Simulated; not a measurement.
Coupled-cluster run, C2H9GaSi, SMILES `[SiH3]C[CH2][GaH2]`.

```yaml
crystal:
  periodic: [false, false, false]
  atoms:
    - {symbol: Si, position_ang: [0.390527, 1.531125, -0.058480]}
    - {symbol: C, position_ang: [-0.232533, 0.170118, -1.172851]}
    - {symbol: C, position_ang: [0.181027, -1.148118, -0.500908]}
    - {symbol: Ga, position_ang: [-0.416698, -1.092180, 1.404621]}
    - {symbol: H, position_ang: [0.001207, 1.072684, 1.337185]}
    - {symbol: H, position_ang: [1.873386, 1.621397, -0.047829]}
    - {symbol: H, position_ang: [-0.193294, 2.884467, -0.248696]}
    - {symbol: H, position_ang: [-1.324093, 0.250618, -1.221573]}
    - {symbol: H, position_ang: [0.138167, 0.271351, -2.198671]}
    - {symbol: H, position_ang: [-0.264477, -2.008694, -1.010490]}
    - {symbol: H, position_ang: [1.265448, -1.282100, -0.546706]}
    - {symbol: H, position_ang: [-1.948470, -0.817659, 1.657920]}
    - {symbol: H, position_ang: [0.529813, -1.453018, 2.606470]}
basis:
  gaussian: {orbitals: def2-TZVPP}
correlation: {method: ccsd_t}
output: {orbitals: {seedname: orbitals}}
```

```sh
$ dft run in.yaml --threads 4 --pin off --events-out ev --progress --plain --max-ram 10444MiB
```

Output of the program, abridged:

```
Functional definition: HF
1615 factors; integrals over basis functions are off by at most 1.1e-3 eV
mean field evaluation 1: about -62396.4190 eV, gradient 3.5e1 eV
mean field evaluation 2: about -62396.5928 eV, gradient 3.5e1 eV
mean field evaluation 4: about -62400.1615 eV, gradient 4.2e0 eV
mean field evaluation 8: about -62400.2261 eV, gradient 2.9e-1 eV
mean field -62400.22636045 eV, -2293.1660223539 hartree, gradient 1.6e-6 eV, S^2 0.000000; 0 other end points of the search recorded, 0 dependent functions left out
16 core orbitals not correlated: weight in the atoms' cores, before any rotation towards them, 1.000 or more for the frozen orbitals, at most 0.000 for the correlated occupied ones
reference -62400.22636045 eV, -2293.1660223539 hartree; 17, 17 occupied and 245, 245 virtual orbitals, 1615 factors
second order -19.75332224 eV of doubles, -0.00000000 eV of singles
cycle   1  -20.29510067 eV  change   -5.4e-1 eV  update   1.1e-1
cycle   2  -20.97169948 eV  change   -6.8e-1 eV  update   3.3e-2
cycle   3  -21.07696539 eV  change   -1.1e-1 eV  update   1.5e-2
cycle   4  -21.07154996 eV  change    5.4e-3 eV  update   3.5e-3
cycle   5  -21.07018556 eV  change    1.4e-3 eV  update   1.3e-3
cycle   6  -21.07004695 eV  change    1.4e-4 eV  update   3.3e-4
cycle   7  -21.06996909 eV  change    7.8e-5 eV  update   1.1e-4
cycle   8  -21.06997908 eV  change   -1.0e-5 eV  update   4.0e-5
perturbative correction -0.81967407 eV, -0.0301224666 hartree
Total energy: -62422.11601360 eV, -2293.9704522700 hartree
```

Run time 4.9 min (4 threads of an Arm Neoverse V1 on a shared host); peak host memory 7.5 GiB.

The correlation energy is -21.890 eV, 3.7 % of it from (T); the T1 diagnostic reads 0.0120.
